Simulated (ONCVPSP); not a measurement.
Pu ONCV: all-electron and pseudo phase curves

Pu, optimised norm-conserving Vanderbilt (ONCV), made with ONCVPSP 4.0.1 (PBEsol, scalar-relativistic). Core [Xe] 4f14 5d10, reference 5f6 6s2 6p6 7s0.5 (charge +1.5). Waves: 6s+7s: rc 2.35 bohr, ncon 4, nbas 7, qcut 6.5 1/bohr, 2 projectors; 6p: rc 2.25 bohr, ncon 4, nbas 7, qcut 7.5 1/bohr, 3 projectors, debl 1.4 Ha; d scattering state at 0.03 Ha: rc 2.05 bohr, ncon 4, nbas 8, qcut 4 1/bohr, 2 projectors, debl 3.3 Ha; 5f: rc 1.55 bohr, ncon 3, nbas 7, qcut 13.2 1/bohr, 3 projectors, debl 2.1 Ha. Local part: polynomial inside 1.35 bohr (lpopt 5, dvloc0 1 Ha). Core correction: Teter function, fcfact 2.5, rcfact 1.05.

In the d channel the program set the typed energies aside and used 0.050, 3.350 Ha.

The phase is arctan(r·R′/R) of the radial function R(r), unwrapped; energies in Ha, scanned from -4 to 5 Ha. A pole is an energy at which the radial function vanishes at the test radius. The pseudo phase is shifted by a multiple of π to meet the all-electron one at the reference energy, and phase errors are pseudo minus all-electron; the curves can meet again beyond the range given. Levels narrower than the energy grid can be missing from the lists of poles. Where the grid stepped over a known ghost or core level, its pole and its step of π were put in at the level’s energy.

| channel | radius (bohr) | reference energy (Ha) | poles, all-electron | poles, pseudo | unbroken range about the reference energy with phases within 0.05 rad | phase error 1 Ha above the reference energy (rad) |
| --- | --- | --- | --- | --- | --- | --- |
| s | 2.38 | -0.43 | -1.98, 2.87 | -2.67, -1.98, 2.85 | -2.7 to 4.8 | -0.000 |
| p | 2.28 | -1.18 | -0.56 | -0.56, 4.97 | the whole range | +0.000 |
| d | 2.09 | 0.05 | 1.85 | 1.84 | below 4.4 | -0.001 |
| f | 1.57 | -0.43 | 0.64 | 0.64 | the whole range | -0.000 |

Note: ghosts flagged at negative energy: s at -72.5 eV; GHOST(+) flagged for p at 144.3 eV, d at 170.2 eV. A true bound ghost makes a file unfit for plane-wave use.

Phases in the s channel:

```tsv
E (Ha)	all-electron	pseudo
-3.98	1.339	4.481
-3.50	1.298	4.439
-3.02	1.212	4.354
-2.54	0.791	0.793
-2.06	-1.503	-1.503
-1.58	-1.745	-1.745
-1.10	-1.881	-1.881
-0.62	-2.091	-2.091
-0.14	-2.675	-2.675
0.34	-3.856	-3.857
0.82	-4.343	-4.343
1.30	-4.515	-4.516
1.78	-4.603	-4.604
2.26	-4.659	-4.660
2.74	-4.702	-4.704
3.22	-4.739	-4.742
3.70	-4.777	-4.783
4.18	-4.822	-4.835
4.66	-4.886	-4.920
```

The phases are scanned on a grid, which can step over a narrow ghost, so a range of agreement may be shorter than given.

Timing: the ONCVPSP run behind this needed 7.5 s of wall time on one thread (processor not recorded).
